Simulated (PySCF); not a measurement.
Compound: trans-RuMe2(CO)4, C6H6O4Ru (singlet state).
Bonds: Ru1–C2, Ru1–C6, Ru1–C10, Ru1–C12, Ru1–C14, Ru1–C16, C10–O11, C12–O13, C14–O15, C16–O17. Hydrogens: H3, H4, H5 on C2; H7, H8, H9 on C6.

Computed by this run: PySCF 2.14.0, PBE0-D3(BJ)/def2-SVP geometry optimisation, gas phase, def2 core potentials past Kr; density fitting, grid level 1; the optimiser is geomeTRIC in internal coordinates, started from a GFN2-xTB structure with every atom displaced at random (about 0.03 Å).

Step 0: E = -17063.1235 eV
```
atom  x, y, z in Å  |  force x, y, z in eV/Å
Ru1     0.0624   -0.0741    0.0088   -4.383   4.809   0.189
C2     -0.0404   -0.0149    2.2066    2.597   0.493   0.753
H3     -0.5499    0.8942    2.5833    0.309  -0.184  -0.111
H4      1.0814   -0.0511    2.6199   -2.523   0.096  -0.614
H5     -0.5931   -0.8710    2.5713   -0.119  -0.496   0.259
C6      0.0007    0.0138   -2.2280    1.987   0.340   1.306
H7      0.5584    0.8663   -2.6189    0.119   0.301   0.043
H8     -0.9510    0.0220   -2.6463   -2.266   0.034  -0.685
H9      0.5115   -0.8664   -2.5583    0.442  -0.861  -0.419
C10     1.8725   -0.0210    0.0095    0.418  -0.687  -0.233
O11     2.9938   -0.0332    0.0025    2.852   0.227   0.067
C12    -1.8607    0.0203    0.0326   -9.614  -0.369  -0.668
O13    -3.1026    0.0526   -0.0060    9.013  -0.065   0.422
C14    -0.0246    1.8905    0.0251    0.732  -3.794  -0.184
O15     0.0334    2.9894    0.0208   -0.116   4.721   0.048
C16    -0.0121   -1.8347    0.0262    0.876  -4.779  -0.310
O17    -0.0083   -2.9832    0.0112   -0.323   0.213   0.135
```

Step 1: E = -17064.5557 eV
```
atom  x, y, z in Å  |  force x, y, z in eV/Å
Ru1     0.0061   -0.0382    0.0032   -0.245   0.901   0.138
C2     -0.0200   -0.0084    2.2333   -0.209  -0.051  -0.277
H3     -0.5056    0.8948    2.6251   -0.039   0.057  -0.049
H4      0.9962   -0.0426    2.6249    0.281  -0.010   0.132
H5     -0.5633   -0.8804    2.6205   -0.025  -0.021   0.009
C6     -0.0202    0.0418   -2.2039    0.271  -0.178   0.082
H7      0.5354    0.9175   -2.5690   -0.088   0.005  -0.041
H8     -1.0415    0.0619   -2.6068    0.035   0.019  -0.041
H9      0.4950   -0.8565   -2.5714   -0.094   0.034  -0.146
C10     1.9494   -0.0519    0.0178   -0.295   0.034  -0.032
O11     3.0893   -0.0575    0.0347   -0.135  -0.013   0.005
C12    -1.9515   -0.0158   -0.0364    0.848  -0.066   0.143
O13    -3.0853    0.0061   -0.0792   -0.339   0.000  -0.033
C14     0.0144    1.9842   -0.0302    0.124  -2.018   0.189
O15     0.0617    3.1111   -0.0505   -0.045   0.857  -0.061
C16     0.0098   -1.9598    0.0195   -0.080  -0.332  -0.025
O17     0.0016   -3.1067    0.0287    0.035   0.782   0.009
```

Problem. Estimate the geometry and energy of step 2. (The exact step hangs on the optimiser's Hessian estimate; all steps are aligned on step 1, rigid shifts and turns removed.)

Solution. E = -17064.6337 eV, largest force 0.693 eV/Å
```
atom  x, y, z in Å  |  force x, y, z in eV/Å
Ru1     0.0061   -0.0334    0.0096    0.012   0.583  -0.078
C2     -0.0485    0.0233    2.2212    0.023  -0.121  -0.015
H3     -0.5414    0.9366    2.5818   -0.012  -0.004   0.011
H4      0.9663   -0.0053    2.6378    0.030   0.008   0.019
H5     -0.6011   -0.8422    2.6137    0.002   0.029   0.006
C6      0.0014    0.0229   -2.2124    0.104  -0.124   0.064
H7      0.5519    0.8985   -2.5843   -0.055   0.028   0.008
H8     -1.0193    0.0462   -2.6216    0.054   0.019   0.036
H9      0.5087   -0.8736   -2.5966   -0.057   0.016  -0.048
C10     1.9380   -0.0392   -0.0240    0.072  -0.028   0.097
O11     3.0779   -0.0408   -0.0339   -0.136  -0.002  -0.042
C12    -1.9266   -0.0264    0.0061    0.463   0.022  -0.048
O13    -3.0608   -0.0133   -0.0181   -0.455  -0.016   0.021
C14     0.0371    1.9238    0.0391    0.003  -0.683  -0.114
O15     0.0815    3.0566    0.0471   -0.020   0.395   0.046
C16     0.0043   -1.9465   -0.0009   -0.056  -0.300   0.050
O17    -0.0042   -3.0878   -0.0042    0.028   0.177  -0.014
```

The energy changes by -0.0780 eV. The first-order estimate −F·Δx gives -0.1411 eV and the mean of the old and new forces, exact on a quadratic surface, -0.0781 eV. The step makes an angle of 78° with the force vector and moves no atom by more than 0.113 Å.

The cost below is that of the whole optimisation. Hardware: Arm Neoverse V1, one thread, shared host. Cost: 5.2 min, 0.95 GiB resident at most.
